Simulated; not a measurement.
Values are calculated unless marked as measured or tabulated.
The astatine ion At3+, configuration [Hg] 6p2.

Level of theory: scalar-relativistic Kohn-Sham, PBE, spin-polarised, spherical densities, finite nucleus; open shells are filled with parallel spins first (spin-orbit coupling, left out, can overturn this in heavy ions); Fermi nuclear charge, rms radius 5.5391 fm (a radial shooting solver on a logarithmic mesh with Libxc functionals).

Energy parts (hartree):
| part | energy |
|---|---|
| total | -22857.8820 |
| kinetic | 26095.2873 |
| electron-nucleus | -57168.5469 |
| Hartree | 8625.5019 |
| exchange-correlation | -410.1244 |

Orbitals (lengths in bohr, moments of r in powers of bohr; <r^-3> diverges for s and p1/2):
orbital,occ.,eigenvalue (hartree),<r>,<r^4>,<r^-3>,<1/r>
1s up,1,-3523.812,0.01529,2.954e-07,-,107.2
1s down,1,-3523.810,0.01529,2.954e-07,-,107.2
2s up,1,-639.8137,0.06431,0.00004198,-,25.21
2s down,1,-639.8130,0.06431,0.00004198,-,25.21
2p up,3,-544.5689,0.05883,0.00003569,34170,21.86
2p down,3,-544.5676,0.05883,0.00003569,34170,21.86
3s up,1,-156.9586,0.1659,0.001496,-,9.337
3s down,1,-156.9576,0.1659,0.001496,-,9.337
3p up,3,-129.9213,0.1685,0.001698,8038,8.373
3p down,3,-129.9200,0.1685,0.001698,8038,8.373
3d up,5,-103.5426,0.1528,0.001304,952.5,7.834
3d down,5,-103.5415,0.1528,0.001304,952.5,7.834
4s up,1,-37.81993,0.3633,0.03184,-,4.040
4s down,1,-37.81813,0.3633,0.03184,-,4.040
4p up,3,-28.96073,0.3884,0.04308,2018,3.612
4p down,3,-28.95880,0.3884,0.04307,2018,3.612
4d up,5,-19.07724,0.4064,0.05653,213.6,3.255
4d down,5,-19.07508,0.4063,0.05651,213.7,3.255
4f up,7,-8.26516,0.4177,0.08080,45.00,2.883
4f down,7,-8.26273,0.4176,0.08075,45.01,2.883
5s up,1,-7.96035,0.7886,0.6888,-,1.742
5s down,1,-7.95505,0.7886,0.6879,-,1.741
5p up,3,-5.40463,0.8946,1.184,409.5,1.499
5p down,3,-5.39910,0.8939,1.176,409.7,1.500
5d up,5,-2.56264,1.117,3.248,31.10,1.174
5d down,5,-2.54957,1.110,3.137,31.43,1.180
5f up,0,-0.50865,2.758,154.0,0.8770,0.4675
6s up,1,-1.76212,1.853,20.98,-,0.6956
6s down,1,-1.70380,1.841,20.66,-,0.7029
6p up,2,-1.21615,2.251,46.43,57.51,0.5633
6p down,0,-1.15001,2.258,47.52,57.93,0.5634
6d up,0,-0.66206,3.201,194.3,3.442,0.3936
6d down,0,-0.60720,3.263,212.3,3.160,0.3839
7s up,0,-0.65852,3.915,395.2,-,0.3274

The highest occupied level is 6p up at -33.093 eV. Spin moment in Bohr magnetons: 2.

The calculation behind this took 0.45 s (wall time) on one thread (processor not recorded).
